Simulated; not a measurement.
Relaxations of different proposals for one formula. Te3. Multiplicity 1 throughout.

A. linear chain
B. zigzag chain
C. planar ring

From which guess does PBE0-D3(BJ)/def2-TZVP with def2 ECPs, restricted reach the lowest energy?

C (final structure: network as at the start; planar, 3 bonds (3 Te with 2 neighbours) [te]1[te][te]1; D3h).

```
                                                                                                       first stationary point                                                                   final structure  point group  ΔE (kcal/mol)
-  --------------------------------------------------------------------------------------------------------------------------  --------------------------------------------------------------------------------  -----------  -------------
A  saddle of order 2 (D∞h; mode on Te; against the end: Te–Te 2.68 against 2.58 Å; sorted bond angles differing by up to 66°)                       network as at the start; a bent chain Te–Te–Te [Te][Te][Te]          C2v           11.2
B                                                                                                                     minimum                       network as at the start; a bent chain Te–Te–Te [Te][Te][Te]          C2v           11.2
C                                                                                                                     minimum  network as at the start; planar, 3 bonds (3 Te with 2 neighbours) [te]1[te][te]1          D3h            0.0
```

A symmetric start tends to keep its symmetry and may stop on a saddle point; such points were followed down their imaginary modes. ΔE is the electronic energy of the final structure above the lowest one found. Bonds are judged by distance (1.2 times the sum of covalent radii, 1.32 for bridging hydrogen, 1.5 where pieces are held stiffly; atoms across a flat four-ring of two O, N, S or halogen bridges, and doubly bridged s-block atoms, are not joined). An optimiser finds the nearest stationary point, so a lower structure may exist.
Spin–orbit coupling is left out, which matters for heavy atoms. The multiplicity was held at 1; other spin states were not compared, and one may lie lower.
